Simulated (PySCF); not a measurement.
Species: `O(C)COCC#N`. The columns A, B, C and D hold Mulliken, IAO, Hirshfeld and ESP-fitted charges (e) of one PBE0/pcSseg-1 density (PySCF), in a shuffled order. Coordinates in Å (GFN2-xTB); the density's dipole moment is (-3.13, -2.42, 0.37) D.

```tsv
atom	x	y	z	A	B	C	D
C1	-2.116	-0.361	0.374	-0.211	-0.042	-0.045	-0.141
O2	-1.102	0.620	0.477	-0.395	-0.144	-0.517	-0.309
C3	-0.251	0.667	-0.621	+0.124	+0.068	+0.287	+0.039
O4	0.582	-0.456	-0.722	-0.390	-0.137	-0.507	-0.300
C5	1.524	-0.560	0.332	-0.097	+0.029	+0.095	-0.099
C6	2.589	0.421	0.216	+0.121	+0.082	+0.020	+0.353
N7	3.408	1.210	0.105	-0.227	-0.213	-0.239	-0.441
H8	-2.677	-0.318	1.304	+0.162	+0.054	+0.127	+0.122
H9	-2.778	-0.143	-0.470	+0.129	+0.042	+0.099	+0.097
H10	-1.688	-1.359	0.243	+0.135	+0.037	+0.107	+0.105
H11	-0.811	0.686	-1.568	+0.139	+0.048	+0.111	+0.132
H12	0.336	1.589	-0.509	+0.144	+0.043	+0.130	+0.139
H13	1.031	-0.430	1.308	+0.173	+0.059	+0.163	+0.146
H14	1.951	-1.566	0.266	+0.194	+0.075	+0.171	+0.159
```

Task: Which column most likely holds the ESP-fitted charges?

Result: D. Σ q r misses the density's dipole by 0.04 D (D), 0.19 D (C), 0.88 D (A), 1.28 D (B). Charges fitted to the outside potential are the only set here that is tied to the molecule's multipoles.

Task: And the Hirshfeld charges?

Result: B. The mean sizes are 0.077 e (B), 0.184 e (D), 0.187 e (C), 0.189 e (A), and Hirshfeld charges are commonly the smallest of these schemes.

As computed, A = IAO, B = Hirshfeld, C = Mulliken, D = ESP-fitted. Hydrogens on carbon: IAO +0.13 to +0.19, Hirshfeld +0.04 to +0.08, Mulliken +0.10 to +0.17, ESP-fitted +0.10 to +0.16 e.

The ESP scheme fits charges at the nuclei, held to the total charge, to the electrostatic potential on points at 1.4 to 2.0 times the van der Waals radii. The Hirshfeld scheme divides the density at each point in proportion to the densities of the neutral, spherically averaged free atoms.

One conformer (not necessarily the lowest) at the GFN2-xTB geometry, without solvent, vibrations or thermal averaging.

The values belong to the conformer `[CH3:1][O:2][CH2:3][O:4][CH2:5][C:6]#[N:7]`: C1–O2–C3–O4 -70°, O2–C3–O4–C5 -66°, C3–O4–C5–C6 -73°.

Cost: the PBE0/pcSseg-1 NMR shielding run behind this (14 atoms in its input) took 27 s of wall time on one thread of Arm Neoverse N1, with a peak memory of 0.72 GiB. The host was shared with other jobs, which can slow a run.
